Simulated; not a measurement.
U2+, 90 electrons, occupied as [Rn] 5f4.

All-electron calculation, Dirac Kohn-Sham, BLYP, spin-unpolarised, spherical densities, point nucleus; open shells fill j = l - 1/2 first. Program: a radial shooting solver on a logarithmic mesh with Libxc functionals.

Energy parts (eV):
| part | energy |
|---|---|
| total | -764193.39 |
| kinetic | 937968.88 |
| electron-nucleus | -1973301.89 |
| Hartree | 284198.94 |
| exchange-correlation | -13059.33 |

Orbitals (lengths in bohr, moments of r in powers of bohr; r(90%) holds 90 % of the orbital's charge):
orbital  occ.  eigenvalue (eV)  r(90%)
1s1/2       2        -115853.4  0.0253
2s1/2       2        -21642.45  0.0894
2p1/2       2        -20864.27  0.0775
2p3/2       4        -17033.42  0.0910
3s1/2       2        -5468.307   0.217
3p1/2       2        -5115.818   0.209
3p3/2       4        -4233.122   0.235
3d3/2       4        -3677.148   0.210
3d5/2       6        -3498.171   0.217
4s1/2       2        -1398.834   0.458
4p1/2       2        -1240.276   0.462
4p3/2       4        -1010.158   0.513
4d3/2       4        -758.2861   0.521
4d5/2       6        -715.9995   0.537
4f5/2       6        -384.9883   0.546
4f7/2       8        -373.9759   0.554
5s1/2       2        -316.8697   0.943
5p1/2       2        -255.4520   0.990
5p3/2       4        -201.0899    1.10
5d3/2       4        -111.6009    1.27
5d5/2       6        -103.5931    1.31
5f5/2       4         -13.2966    2.57
5f7/2       0         -12.5381    2.68
6s1/2       2         -57.4939    2.12
6p1/2       2         -40.1304    2.41
6p3/2       4         -31.6134    2.77

The highest occupied level is 5f5/2 at -13.297 eV. For comparison, the ionisation energy in NIST's Atomic Spectra Database is 19.8 eV (measured). In exact Kohn-Sham theory the highest level is minus the ionisation energy, but local and semilocal functionals leave it too shallow, through self-interaction and a potential that decays too fast; potentials with the right tail come closer. The density falls to 0.001 e/bohr^3 at r = 3.88 bohr.

Beside tabulated values, note that spin-unpolarised runs miss the spin-polarisation part of the exchange energy of open shells.

Run time: the run behind this needed 0.3 s of wall time on one thread (processor not recorded).
